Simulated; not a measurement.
Values are calculated unless marked as measured or tabulated.
Xe IV, configuration [Kr] 4d10 5s2 5p2 4f1 (not the ground configuration).

Code: a radial shooting solver on a logarithmic mesh with Libxc functionals. Model: scalar-relativistic Kohn-Sham, r2SCAN, spin-polarised, spherical densities, finite nucleus; open shells are filled with parallel spins first (spin-orbit coupling, left out, can overturn this in heavy ions); meta-GGA in the generalised Kohn-Sham scheme; Fermi nuclear charge, rms radius 4.7859 fm.

Energy parts (Ry):
| part | energy |
|---|---|
| total | -14889.63630 |
| kinetic | 15658.18462 |
| electron-nucleus | -35914.30987 |
| Hartree | 5738.79220 |
| exchange-correlation | -372.30325 |

Orbitals (lengths in bohr, moments of r in powers of bohr; r(90%) holds 90 % of the orbital's charge):
orbital  occ.  eigenvalue (Ry)   <1/r>      <r^4>  r(90%)
1s up       1        -2533.179   58.10  2.439e-06  0.0480
1s down     1        -2533.168   58.10  2.438e-06  0.0480
2s up       1        -397.6147   13.35  0.0004123   0.177
2s down     1        -397.6140   13.35  0.0004123   0.177
2p up       3        -356.8084   12.73  0.0002992   0.163
2p down     3        -356.8021   12.73  0.0002992   0.163
3s up       1        -83.75882   4.808    0.01735   0.449
3s down     1        -83.74777   4.808    0.01734   0.449
3p up       3        -70.49427   4.561    0.01825   0.456
3p down     3        -70.48111   4.562    0.01824   0.456
3d up       5        -50.85424   4.312    0.01583   0.440
3d down     5        -50.84194   4.312    0.01582   0.440
4s up       1        -17.27545   1.944     0.4959    1.03
4s down     1        -17.23225   1.943     0.4951    1.03
4p up       3        -13.05558   1.785     0.6756    1.12
4p down     3        -13.01165   1.785     0.6704    1.12
4d up       5         -6.88491   1.509      1.364    1.33
4d down     5         -6.82697   1.516      1.312    1.32
5s up       1         -3.83049  0.7387      17.42    2.52
5s down     1         -3.58073  0.7483      17.23    2.51
5p up       2         -2.83253  0.6409      29.94    2.89
5p down     0         -2.55927  0.6508      28.30    2.85
4f up       1         -1.12528  0.6868      69.08    3.59
4f down     0         -0.87135  0.8311      24.47    2.72

The highest occupied level is 4f up at -15.310 eV. The configuration is held as typed, so some empty levels lie below it. Summed over all electrons, <r^2> = 37.42 bohr^2, which gives a Langevin (diamagnetic) susceptibility term of -29.6 x 10^-6 cm^3/mol. The density falls to 0.001 e/bohr^3 at r = 3.77 bohr. The spin density at the nucleus is -3.739 e/bohr^3 (1s -0.686, 2s 0.293, 3s 0.070, 4s 0.804, 5s -4.220). Spin moment in Bohr magnetons: 3. The electron density at the nucleus is 2.805e+05 e/bohr^3 (large components only).

Time and hardware: the run behind this needed 0.22 s (wall time) on one thread (processor not recorded).
